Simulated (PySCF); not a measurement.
Ranking problems on computed properties.

Species are written as SMILES; each is one conformer at its optimised geometry, gas phase, non-relativistic unless stated. Electronic properties by PySCF.

The conformers computed, where there is a choice (atom-mapped SMILES and torsion angles):
- `[CH3:1][C@H:2]([F:3])[C:4]([CH3:5])([CH3:6])[C:7](=[O:8])[F:9]`: C1–C2–C4–C5 56°, C2–C4–C7–O8 -10°
- `[CH3:1][CH2:2][c:3]1[cH:4][cH:5][c:6]([S:7][CH3:8])[n:9][cH:10]1`: C1–C2–C3–C4 87°, C5–C6–S7–C8 180°
- `[CH:1]#[C:2]/[CH:3]=[CH:4]\[C:5](=[S:6])[CH2:7][CH2:8][NH:9][CH3:10]`: C3–C4–C5–S6 9°, C4–C5–C7–C8 -82°, C5–C7–C8–N9 -174°, C7–C8–N9–C10 -65°
- `[OH:1][CH2:2][C:3]([Cl:4])([Cl:5])[Cl:6]`: O1–C2–C3–Cl4 60°, H–O1–C2–C3 -59°
- `[CH3:1][O:2][C@@H:3]1[CH2:4][CH:5]=[CH:6][O:7]1`: C1–O2–C3–C4 -178°
- `[N:1]#[C:2][C:3]([NH2:4])=[O:5]`: H–N4–C3–C2 180°, H–N4–C3–C2 0°
- `[CH3:1][CH2:2][C:3]([F:4])([CH2:5][CH3:6])[C:7](=[O:8])[F:9]`: C1–C2–C3–F4 -59°, C2–C3–C5–C6 179°, C2–C3–C7–O8 61°
- `[O:1]=[P@:2]1([C:3]([F:4])([F:5])[F:6])[CH:7]=[CH:8][C@H:9]([F:10])[CH:11]=[CH:12]1`: O1–P2–C3–F4 -60°
- `[CH3:1][CH2:2][O:3][Si@@H:4]([OH:5])[n:6]1[cH:7][cH:8][cH:9][cH:10]1`: C1–C2–O3–Si4 -172°, C2–O3–Si4–O5 52°, O3–Si4–N6–C7 16°, H–O5–Si4–O3 163°

The conformers of `OCP1(=S)CCOCC1` and `C=CN1CCC=N1` aren't listed.

(1) Rank by HOMO–LUMO gap, lowest first (PBE0/pcSseg-1 at GFN2-xTB geometries).
A. `C#C/C=C\C(=S)CCNC`
B. `OCC(Cl)(Cl)Cl`
C. `C=CN1CCC=N1`
D. `CO[C@@H]1CC=CO1`
E. `F[C@@H](C)C(C)(C)C(=O)F`
F. `CCc1ccc(SC)nc1`
G. `OCP1(=S)CCOCC1`

(2) Rank by dipole moment, highest first (PBE0/pcSseg-1 at GFN2-xTB geometries).
A. `CCc1ccc(SC)nc1`
B. `CO[C@@H]1CC=CO1`
C. `NC(=O)C#N`
D. `OCC(Cl)(Cl)Cl`

(3) Rank by HOMO energy, highest first (PBE0/pcSseg-1 at GFN2-xTB geometries).
A. `O=[P@]1(C(F)(F)F)C=C[C@H](F)C=C1`
B. `CCC(F)(CC)C(=O)F`
C. `C=CN1CCC=N1`
D. `N#CC(N)=O`

(4) Give the two extremes of that set in hartree.

(5) Rank by smallest rotational constant, highest first (GFN2-xTB).
A. `CCO[Si@@H](O)N1C=CC=C1`
B. `C[C@H](F)C(C)(C)C(=O)F`
C. `CCC(F)(CC)C(=O)F`
D. `C(/C=C\C(=S)CCNC)#C`

Answers

(1) A (3.08 eV), F (5.39 eV), C (5.52 eV), D (7.25 eV), G (7.50 eV), B (7.87 eV), E (8.38 eV).

(2) C (4.58 D), A (1.84 D), D (1.36 D), B (0.60 D).

(3) C (-5.50 eV), A (-8.57 eV), D (-8.82 eV), B (-8.96 eV).

(4) `CCC(F)(CC)C(=O)F`: -0.329 Eh; `C=CN1CCC=N1`: -0.202 Eh.

(5) C (1.203 GHz), B (1.094 GHz), A (0.551 GHz), D (0.445 GHz).

Cost: 11 timed runs behind this (PBE0/pcSseg-1 NMR shielding; inputs of 7 to 21 atoms) took 3.9 s to 2.3 min of wall time each (median 37 s), on one thread of various Arm Neoverse and Intel Xeon processors (where recorded). Some hosts were shared with other jobs.
